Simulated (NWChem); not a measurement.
|  | SMILES | formula | geometry optimised at |
|---|---|---|---|
| A | [OH][Zr]([OH])([Cl])[Cl] | ZrH2O2Cl2 | PBE0/def2-SVP |
| B | O[Si](O)(Cl)Cl | SiH2O2Cl2 | PBE0/def2-SVP |
| C | [OH][Ti]([OH])([Cl])[Cl] | TiH2O2Cl2 | PBE0/def2-SVP |
| D | [OH][Mg][F] | MgHOF | PBE0/def2-SVP |

Rank by static isotropic polarisability, lowest first, as NWChem gives it at PBE/def2-SVPD; def2 core potentials past Kr. Flexible species stand in one conformer each, which need not be the lowest.

D (26.3 bohr³), B (61.2 bohr³), C (77.3 bohr³), A (81.1 bohr³)
